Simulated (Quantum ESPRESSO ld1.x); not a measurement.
Question: U70+, configuration [Ar] 3d4. Calculated with ld1.x of Quantum ESPRESSO 7.5: scalar-relativistic Kohn-Sham, LDA (Slater exchange, Perdew-Zunger correlation), spin-polarised, spherical densities, point nucleus; open shells are filled with parallel spins first. Some entries of the table are withheld. Estimate them.

| orbital | occ. | eigenvalue (eV) | <r^2> (bohr^2) |
|---|---|---|---|
| 1s up | 1 | -121489 | 0.0002614 |
| 1s down | 1 | -121488 | 0.0002614 |
| 2s up | 1 | -27038.4 | 0.003867 |
| 2s down | 1 | -27012.9 | 0.003863 |
| 2p up | 3 | -23374.3 | (1) |
| 2p down | 3 | -23352.1 | (2) |
| 3s up | 1 | -10288.9 | 0.02295 |
| 3s down | 1 | -10257.7 | 0.02301 |
| 3p up | 3 | (3) | 0.02396 |
| 3p down | 3 | (4) | 0.02403 |
| 3d up | 4 | (5) | 0.01919 |
| 3d down | 0 | (6) | 0.01927 |

Answer: 
(1) 2p up <r^2> (bohr^2): 0.003446
(2) 2p down <r^2> (bohr^2): 0.003440
(3) 3p up eigenvalue (eV): -9246.00
(4) 3p down eigenvalue (eV): -9215.77
(5) 3d up eigenvalue (eV): -8467.71
(6) 3d down eigenvalue (eV): -8430.36

Time and hardware: the calculation behind this took 0.64 s of wall time on one thread (processor not recorded).
